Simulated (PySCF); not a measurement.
Acid–base and redox partners of OS(=O)(=O)O. All species are isolated molecules in the gas phase. One relaxed conformer stands for each flexible species; it need not be the lowest. Strings in code marks are SMILES.

The S1–T1 gap (TDA) from two functionals at the same geometries (PBE0-D3(BJ)/def2-TZVP), both in PySCF: PBE-D3(BJ)/def2-TZVP and ωB97X-D3(BJ)/def2-TZVP. Excitations are Tamm–Dancoff values on a coarser integration grid. The basis has no diffuse functions, so Rydberg states are missing or too high.

```tsv
species	ωB97X-D3(BJ)/def2-TZVP (eV)
neutral parent (`O=S(=O)(O)O` (O–S–O–H torsion -162°, O–S–O–H torsion -27°))	0.42
proton added at O1 (`O=S(O)(O)=[OH+]` (O–S–O–H torsion -40°, O–S–O–H torsion -40°))	0.65
proton added at O4 (`OS(=O)([OH2+])=O` (not the most basic site))	0.36
```

Question: What does PBE-D3(BJ)/def2-TZVP give for each?

Answer: 
- neutral parent (`O=S(=O)(O)O` (O–S–O–H torsion -162°, O–S–O–H torsion -27°)): 0.17
- proton added at O1 (`O=S(O)(O)=[OH+]` (O–S–O–H torsion -40°, O–S–O–H torsion -40°)): 0.30
- proton added at O4 (`OS(=O)([OH2+])=O` (not the most basic site)): 0.35
Over these rows, drawn at random from the members with no instability flagged (it was tested for open shells, ions and some series alone), PBE minus ωB97X-D3(BJ): mean -0.20 eV, from -0.35 eV to -0.01 eV.
